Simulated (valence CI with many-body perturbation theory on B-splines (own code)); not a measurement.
**Energy levels of Cf XLVIII**

Computed by valence CI with perturbative core correlation (CI+MBPT): five valence electrons over a frozen Dirac-Fock core [Kr] 4d10, radial functions for each j: 7 s, 7 p, 7 d, 7 f, 4 g, 2 h, with the one-electron correlation potential Σ1, the two-electron term Σ2, the three-electron term Σ3, Breit, model QED; selected CI, second order for the rest (own B-spline code, finite nucleus).

The last digits are not significant, and no measured levels were compared; by estimate large intervals hold to a few tenths of a per cent, small ones and those within an open d or f shell to about a per cent. Among the levels kept, up to 520 cm⁻¹ of a level comes from second order outside the variational space, and about a tenth of that is noise between levels of different J, which matters for small intervals. Only levels of the ground parity were solved; by the run's estimate the other parity begins above the list, which can be wrong where configurations are misplaced.

Levels 1 to 45 of 50, with energies above the lowest level, (4f5/2^5) J=5/2. "Leading %" is the weight of the configuration and term that name the level; weights of strongly mixed levels are sums over their largest components and can fall short. In the jj column 3d3/2^4 stands for four electrons in 3d with j = 3/2. Lifetimes count E1, E2, E3, M1 and M2 decay at the calculated energies, and are blank where another channel may lead or the interval is too uncertain; long ones can be off by a factor of two.

```
No.  Configuration  Term     J  E (cm⁻¹)  Leading %       g  Lifetime              Leading jj
  1            4f⁵   ⁴G°   5/2         0         35   0.735                    4f5/2^5 (95 %)
  2            4f⁵   ⁶H°   7/2    127420         43   0.965   11.9 μs    4f5/2^4 4f7/2 (95 %)
  3            4f⁵   ⁶H°   5/2    139550         32   0.909   13.7 μs    4f5/2^4 4f7/2 (92 %)
  4            4f⁵   ⁴F°   3/2    146740         37   0.841   22.6 μs    4f5/2^4 4f7/2 (96 %)
  5            4f⁵   ⁶F°   1/2    161540         40  -0.104   5.69 ms    4f5/2^4 4f7/2 (92 %)
  6            4f⁵   ²L°  15/2    171180         28   0.992              4f5/2^4 4f7/2 (98 %)
  7            4f⁵   ⁶H°   9/2    174060         27   1.006    334 μs    4f5/2^4 4f7/2 (87 %)
  8            4f⁵   ⁴I°  11/2    187290         22   1.004   20.6 ms    4f5/2^4 4f7/2 (91 %)
  9            4f⁵   ²K°  13/2    192820         20   0.996   9.65 ms    4f5/2^4 4f7/2 (90 %)
 10            4f⁵   ⁶F°   7/2    201700         21   1.090   89.5 μs    4f5/2^4 4f7/2 (79 %)
 11            4f⁵   ⁴G°   9/2    224110         17   1.097    273 μs    4f5/2^4 4f7/2 (80 %)
 12            4f⁵   ⁴P°   5/2    241920         19   1.278   49.8 μs    4f5/2^4 4f7/2 (82 %)
 13            4f⁵   ⁴G°  11/2    250620         26   1.126    544 μs    4f5/2^4 4f7/2 (79 %)
 14            4f⁵   ⁴P°   3/2    263370         27   1.536    290 μs    4f5/2^4 4f7/2 (90 %)
 15            4f⁵   ⁶H°   9/2    288580         31   1.015   6.06 μs  4f5/2^3 4f7/2^2 (88 %)
 16            4f⁵   ⁶F°   5/2    294330         32   0.906   5.28 μs  4f5/2^3 4f7/2^2 (93 %)
 17            4f⁵   ⁴M°  15/2    302630         34   1.061   13.4 μs  4f5/2^3 4f7/2^2 (96 %)
 18            4f⁵   ⁴F°   3/2    305130         48   0.747   8.17 μs  4f5/2^3 4f7/2^2 (95 %)
 19            4f⁵   ⁶H°  11/2    305680         41   1.036   12.0 μs  4f5/2^3 4f7/2^2 (84 %)
 20            4f⁵   ²P°   1/2    311330         53   0.223   8.06 μs  4f5/2^3 4f7/2^2 (91 %)
 21            4f⁵   ²G°   7/2    311350         24   1.024   7.61 μs  4f5/2^3 4f7/2^2 (81 %)
 22            4f⁵   ⁶H°  13/2    311800         33   1.048   14.9 μs  4f5/2^3 4f7/2^2 (88 %)
 23            4f⁵   ⁴M°  17/2    319350         53   1.016   17.3 μs  4f5/2^3 4f7/2^2 (99 %)
 24            4f⁵   ⁴G°   7/2    331430         35   1.022   14.5 μs  4f5/2^3 4f7/2^2 (86 %)
 25            4f⁵   ²D°   5/2    334850         19   1.127   9.13 μs  4f5/2^3 4f7/2^2 (79 %)
 26            4f⁵   ⁶F°   9/2    338700         30   1.074   14.9 μs  4f5/2^3 4f7/2^2 (79 %)
 27            4f⁵   ⁴D°   7/2    342340         28   1.283   71.1 μs    4f5/2^4 4f7/2 (63 %)
 28            4f⁵   ⁴L°  15/2    344190         49   1.001   26.1 μs  4f5/2^3 4f7/2^2 (96 %)
 29            4f⁵   ⁴H°   9/2    346490         32   1.033   22.3 μs  4f5/2^3 4f7/2^2 (92 %)
 30            4f⁵   ²N°  19/2    347020         35   1.029   3.15 ms  4f5/2^3 4f7/2^2 (94 %)
 31            4f⁵   ²N°  21/2    349360         47   1.033    8.71 s  4f5/2^3 4f7/2^2 (98 %)
 32            4f⁵   ⁴P°   3/2    349650         37   1.534   17.8 μs  4f5/2^3 4f7/2^2 (91 %)
 33            4f⁵   ⁴I°  11/2    353510         23   1.033   33.9 μs  4f5/2^3 4f7/2^2 (93 %)
 34            4f⁵   ²M°  17/2    354230         50   0.999   12.9 ms  4f5/2^3 4f7/2^2 (98 %)
 35            4f⁵   ⁴K°  13/2    355680         41   0.996   25.7 μs  4f5/2^3 4f7/2^2 (95 %)
 36            4f⁵   ²K°  13/2    359530         32   1.023   29.0 μs  4f5/2^3 4f7/2^2 (96 %)
 37            4f⁵   ⁶F°  11/2    368400         27   1.097   15.6 μs  4f5/2^3 4f7/2^2 (71 %)
 38            4f⁵   ⁴F°   9/2    368560         23   1.059   13.3 μs  4f5/2^3 4f7/2^2 (93 %)
 39            4f⁵   ⁴G°   5/2    369000         39   0.845   24.0 μs  4f5/2^3 4f7/2^2 (90 %)
 40            4f⁵   ²K°  15/2    382790         39   1.070   49.2 μs  4f5/2^3 4f7/2^2 (94 %)
 41            4f⁵   ⁴D°   7/2    385280         24   1.120   16.7 μs  4f5/2^3 4f7/2^2 (82 %)
 42            4f⁵   ⁴G°   5/2    386490         39   1.111   8.95 μs  4f5/2^3 4f7/2^2 (92 %)
 43            4f⁵   ²H°  11/2    392860         39   1.000            4f5/2^3 4f7/2^2 (92 %)
 44            4f⁵   ²D°   3/2    397220         27   1.266   19.3 μs  4f5/2^3 4f7/2^2 (95 %)
 45            4f⁵   ⁴H°   7/2    397650         29   0.924   39.0 μs  4f5/2^3 4f7/2^2 (91 %)
```

Where two levels of one J and parity lie close, their mixing, g and order are uncertain.

The ionisation energy to 4f⁴ ⁵I4 of the next ion comes out as 2450.9 eV (NIST: 2410 ± 120 eV (theoretical)). All 50 levels together are meant to be complete up to 422060 cm⁻¹.

Cost: the calculation behind this needed 9.6 min (wall time) on one thread of Arm Neoverse V1. The host was shared with other jobs.
